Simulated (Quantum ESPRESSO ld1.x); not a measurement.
The run below uses ld1.x (Quantum ESPRESSO 7.5).

```
 &input
    zed=103.0,
    iswitch=1,
    rel=2,
    dft='PZ',
    config='[Rn] 5f14 7s2',
    rel_dist='average',
    verbosity='high',
    lsmall=.true.,
    prefix='ld1',
    max_out_wfc=37,
    file_charge='ld1.rho',
 /
```

Output (excerpt):

```
     Program LD1 v.7.5 starts

     --------------------------- All-electron run ----------------------------

     dirac relativistic calculation

     atomic number is103.00
     dft =PZ   lsd =0 sic =0 latt =0  beta=0.20 tr2=1.0E-14
     Exchange-correlation= PZ
                           (   1   1   0   0   0   0   0)
     mesh =2155 r(mesh) =  99.21319 a.u. xmin = -8.00 dx = 0.00800
     1 Ry =  13.60569312 eV, c = 137.03599908

     n l j   nl                  e(Ry)          e(Ha)          e(eV)
     Spin orbit split results
     1 0 0.5 1S 1( 2.00)  -11300.033580368   -5650.016790184-153744.7891740
     2 0 0.5 2S 1( 2.00)   -2207.962669833   -1103.981334917 -30040.8625128
     2 1 0.5 2P 1( 2.00)   -2135.194378036   -1067.597189018 -29050.7994655
     2 1 1.5 2P 1( 4.00)   -1632.533601090    -816.266800545 -22211.7511894
     3 0 0.5 3S 1( 2.00)    -576.813533432    -288.406766716  -7847.9479251
     3 1 0.5 3P 1( 2.00)    -544.042919133    -272.021459566  -7402.0810035
     3 1 1.5 3P 1( 4.00)    -424.821996607    -212.410998304  -5779.9977177
     4 0 0.5 4S 1( 2.00)    -156.523117847     -78.261558923  -2129.6055081
     4 1 0.5 4P 1( 2.00)    -141.358750080     -70.679375040  -1923.2837738
     4 1 1.5 4P 1( 4.00)    -108.546816858     -54.273408429  -1476.8546796
     3 2 1.5 3D 1( 4.00)    -375.902530274    -187.951265137  -5114.4144711
     3 2 2.5 3D 1( 6.00)    -353.607202314    -176.803601157  -4811.0710808
     5 0 0.5 5S 1( 2.00)     -37.106958066     -18.553479033   -504.8658842
     5 1 0.5 5P 1( 2.00)     -30.754244815     -15.377122408   -418.4328172
     5 1 1.5 5P 1( 4.00)     -21.981662455     -10.990831228   -299.0757537
     4 2 1.5 4D 1( 4.00)     -85.411566759     -42.705783380  -1162.0835665
     4 2 2.5 4D 1( 6.00)     -79.711562727     -39.855781364  -1084.5310608
     6 0 0.5 6S 1( 2.00)      -5.796304213      -2.898152107    -78.8627364
     5 2 1.5 5D 1( 4.00)     -12.901099487      -6.450549744   -175.5284006
     5 2 2.5 5D 1( 6.00)     -11.622252165      -5.811126082   -158.1287963
     4 3 2.5 4F 1( 6.00)     -49.196029327     -24.598014663   -669.3460779
     4 3 3.5 4F 1( 8.00)     -47.584518261     -23.792259130   -647.4203529
     6 1 0.5 6P 1( 2.00)      -3.868392044      -1.934196022    -52.6321550
     6 1 1.5 6P 1( 4.00)      -2.501046709      -1.250523355    -34.0284740
     5 3 2.5 5F 1( 6.00)      -1.550362332      -0.775181166    -21.0937541
     5 3 3.5 5F 1( 8.00)      -1.354838785      -0.677419392    -18.4335207
     7 0 0.5 7S 1( 2.00)      -0.865442422      -0.432721211    -11.7749440
     Averaged results
     1 0     1S 1( 2.00)  -11300.033580368   -5650.016790184-153744.7891740
     2 0     2S 1( 2.00)   -2207.962669833   -1103.981334917 -30040.8625128
     2 1     2P 1( 6.00)   -1800.087193405    -900.043596703 -24491.4339481
     3 0     3S 1( 2.00)    -576.813533432    -288.406766716  -7847.9479251
     3 1     3P 1( 6.00)    -464.562304116    -232.281152058  -6320.6921463
     4 0     4S 1( 2.00)    -156.523117847     -78.261558923  -2129.6055081
     4 1     4P 1( 6.00)    -119.484127932     -59.742063966  -1625.6643777
     3 2     3D 1(10.00)    -362.525333498    -181.262666749  -4932.4084369
     5 0     5S 1( 2.00)     -37.106958066     -18.553479033   -504.8658842
     5 1     5P 1( 6.00)     -24.905856575     -12.452928288   -338.8614415
     4 2     4D 1(10.00)     -81.991564340     -40.995782170  -1115.5520631
     6 0     6S 1( 2.00)      -5.796304213      -2.898152107    -78.8627364
     5 2     5D 1(10.00)     -12.133791094      -6.066895547   -165.0886380
     4 3     4F 1(14.00)     -48.275165861     -24.137582930   -656.8170922
     6 1     6P 1( 6.00)      -2.956828487      -1.478414244    -40.2297010
     5 3     5F 1(14.00)      -1.438634590      -0.719317295    -19.5736208
     7 0     7S 1( 2.00)      -0.865442422      -0.432721211    -11.7749440

     final scf error:  5.2E-15 reached in  30 iterations

     Etot =  -75533.877129 Ry,  -37766.938564 Ha,-1027690.752604 eV

     Ekin =  100412.253169 Ry,   50206.126584 Ha, 1366178.302402 eV
     Encl = -202400.859184 Ry, -101200.429592 Ha,-2753803.977885 eV
     Eh   =   27608.100128 Ry,   13804.050064 Ha,  375627.338055 eV
     Exc  =   -1153.371242 Ry,    -576.685621 Ha,  -15692.415176 eV
```

Run on one thread of a shared host, so times are rough (Intel(R) Xeon(R) Processor @ 2.60GHz): 0.81 s of CPU time, 0.84 s wall, 30 iterations on 2155 mesh points.
